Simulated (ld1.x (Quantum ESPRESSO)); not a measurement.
**How hard is this C TM potential?**

ld1.x (Quantum ESPRESSO) 7.5 input, shortened:

```
&input
   title='C', zed=6., rel=1, dft='PBE', iswitch=3,
   config='[He] 2s2 2p2 3d-2'
 /
 &inputp
   pseudotype=2, tm=.true., lloc=0,
   nlcc=.true., new_core_ps=.true.
 /
3
2P  2  1   2.00   0.00  3.20  3.20  0.0
3D  3  2  -2.00  -0.10  3.30  3.30  0.0
2S  1  0   2.00   0.00  0.90  0.90  0.0
 &test
   configts(1)='2s2 2p2'
 /
```

The pseudo-atom Hamiltonian at the reference potential is diagonalised in spherical Bessel functions j_l(qr) that vanish at 20 bohr, with q² up to the cutoff. All-electron valence levels (Ry): 2p -0.3885, 2s -1.0107.

Problem. How do the lowest levels (Ry) of each channel move with the cutoff, and are there ghosts?

Solution.

```
cutoff (Ry)     p #1    p #2    d #1    d #2     s #1     s #2    f #1    f #2  Σ f·Δε (mRy)
          8  -0.3081  0.0349  0.0727  0.1711  -0.9140  -0.0104  0.1172  0.2522         354.1
         18  -0.3883  0.0325  0.0727  0.1711  -0.9722  -0.0128  0.1172  0.2522          77.2
         35  -0.3885  0.0324  0.0727  0.1711  -1.0047  -0.0142  0.1172  0.2522          12.0
         55  -0.3885  0.0324  0.0727  0.1711  -1.0060  -0.0143  0.1172  0.2522           9.3
         90  -0.3885  0.0324  0.0727  0.1711  -1.0096  -0.0144  0.1172  0.2522           2.1
        140  -0.3885  0.0324  0.0727  0.1711  -1.0103  -0.0144  0.1172  0.2522           0.7
        400  -0.3885  0.0324  0.0727  0.1711  -1.0107  -0.0144  0.1172  0.2522           0.0
```

Result: no extra level below or beside the all-electron valence levels (p, d, s, f tested); 10 mRy is reached at 40 Ry and 1 mRy at 110 Ry.

Its largest configuration-test error is +2553 meV.

The run behind this took 2.1 s (wall time) on one thread (processor not recorded).
